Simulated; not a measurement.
Species: Fl0.5+. Configuration: [Ne] 3s2 3p(up 3, down 2.5) 3d10 4s2 4p6 4d10 4f14 5s2 5p6 5d10 5f14 6s2 6p6 6d10 7s2 7p2 (fractional occupations, a model configuration).

Calculated with a radial shooting solver on a logarithmic mesh with Libxc functionals: scalar-relativistic Kohn-Sham, LDA (Slater exchange, Perdew-Wang correlation), spin-polarised, spherical densities, finite nucleus; open shells are filled with parallel spins first (spin-orbit coupling, left out, can overturn this in heavy ions); Fermi nuclear charge, rms radius 6.1 fm (estimated from 0.836 A^(1/3) + 0.57 fm).

Energy parts (hartree):
| part | energy |
|---|---|
| total | -49054.8215 |
| kinetic | 65985.8162 |
| electron-nucleus | -131634.5381 |
| Hartree | 17273.7246 |
| exchange-correlation | -679.8241 |

Orbitals (lengths in bohr, moments of r in powers of bohr):
[
 {"orbital": "1s up", "occ.": "1", "eigenvalue (hartree)": "-7415.587", "<r>": "0.009475"},
 {"orbital": "1s down", "occ.": "1", "eigenvalue (hartree)": "-7415.476", "<r>": "0.009475"},
 {"orbital": "2s up", "occ.": "1", "eigenvalue (hartree)": "-1525.796", "<r>": "0.03981"},
 {"orbital": "2s down", "occ.": "1", "eigenvalue (hartree)": "-1525.717", "<r>": "0.03981"},
 {"orbital": "2p up", "occ.": "3", "eigenvalue (hartree)": "-1132.392", "<r>": "0.04059"},
 {"orbital": "2p down", "occ.": "3", "eigenvalue (hartree)": "-1132.297", "<r>": "0.04059"},
 {"orbital": "3s up", "occ.": "1", "eigenvalue (hartree)": "-412.3241", "<r>": "0.1041"},
 {"orbital": "3s down", "occ.": "1", "eigenvalue (hartree)": "-412.1875", "<r>": "0.1041"},
 {"orbital": "3p up", "occ.": "3", "eigenvalue (hartree)": "-307.5434", "<r>": "0.1144"},
 {"orbital": "3p down", "occ.": "2.5", "eigenvalue (hartree)": "-307.4112", "<r>": "0.1144"},
 {"orbital": "3d up", "occ.": "5", "eigenvalue (hartree)": "-246.3629", "<r>": "0.1057"},
 {"orbital": "3d down", "occ.": "5", "eigenvalue (hartree)": "-246.2471", "<r>": "0.1058"},
 {"orbital": "4s up", "occ.": "1", "eigenvalue (hartree)": "-119.4378", "<r>": "0.2217"},
 {"orbital": "4s down", "occ.": "1", "eigenvalue (hartree)": "-119.4086", "<r>": "0.2217"},
 {"orbital": "4p up", "occ.": "3", "eigenvalue (hartree)": "-85.46153", "<r>": "0.2504"},
 {"orbital": "4p down", "occ.": "3", "eigenvalue (hartree)": "-85.43750", "<r>": "0.2504"},
 {"orbital": "4d up", "occ.": "5", "eigenvalue (hartree)": "-62.15896", "<r>": "0.2585"},
 {"orbital": "4d down", "occ.": "5", "eigenvalue (hartree)": "-62.14159", "<r>": "0.2585"},
 {"orbital": "4f up", "occ.": "7", "eigenvalue (hartree)": "-40.92946", "<r>": "0.2441"},
 {"orbital": "4f down", "occ.": "7", "eigenvalue (hartree)": "-40.89608", "<r>": "0.2442"},
 {"orbital": "5s up", "occ.": "1", "eigenvalue (hartree)": "-31.88392", "<r>": "0.4350"},
 {"orbital": "5s down", "occ.": "1", "eigenvalue (hartree)": "-31.87485", "<r>": "0.4351"},
 {"orbital": "5p up", "occ.": "3", "eigenvalue (hartree)": "-20.45013", "<r>": "0.5057"},
 {"orbital": "5p down", "occ.": "3", "eigenvalue (hartree)": "-20.44276", "<r>": "0.5058"},
 {"orbital": "5d up", "occ.": "5", "eigenvalue (hartree)": "-11.86034", "<r>": "0.5680"},
 {"orbital": "5d down", "occ.": "5", "eigenvalue (hartree)": "-11.85509", "<r>": "0.5680"},
 {"orbital": "5f up", "occ.": "7", "eigenvalue (hartree)": "-4.03710", "<r>": "0.6630"},
 {"orbital": "5f down", "occ.": "7", "eigenvalue (hartree)": "-4.02984", "<r>": "0.6633"},
 {"orbital": "6s up", "occ.": "1", "eigenvalue (hartree)": "-6.30244", "<r>": "0.8761"},
 {"orbital": "6s down", "occ.": "1", "eigenvalue (hartree)": "-6.29866", "<r>": "0.8762"},
 {"orbital": "6p up", "occ.": "3", "eigenvalue (hartree)": "-3.12776", "<r>": "1.093"},
 {"orbital": "6p down", "occ.": "3", "eigenvalue (hartree)": "-3.12431", "<r>": "1.093"},
 {"orbital": "6d up", "occ.": "5", "eigenvalue (hartree)": "-0.85573", "<r>": "1.509"},
 {"orbital": "6d down", "occ.": "5", "eigenvalue (hartree)": "-0.84629", "<r>": "1.498"},
 {"orbital": "7s up", "occ.": "1", "eigenvalue (hartree)": "-0.76048", "<r>": "2.117"},
 {"orbital": "7s down", "occ.": "1", "eigenvalue (hartree)": "-0.73508", "<r>": "2.095"},
 {"orbital": "7p up", "occ.": "2", "eigenvalue (hartree)": "-0.27041", "<r>": "3.210"},
 {"orbital": "7p down", "occ.": "0", "eigenvalue (hartree)": "-0.23227", "<r>": "3.251"}
]

The highest occupied level is 7p up at -7.358 eV. Spin moment in Bohr magnetons: 2.5. Summed over all electrons, <r^2> = 84.42 bohr^2, which gives a Langevin (diamagnetic) susceptibility term of -66.9 x 10^-6 cm^3/mol. The density falls to 0.001 e/bohr^3 at r = 4.63 bohr.

Cost: the calculation behind this took 0.41 s of wall time on one thread (processor not recorded).
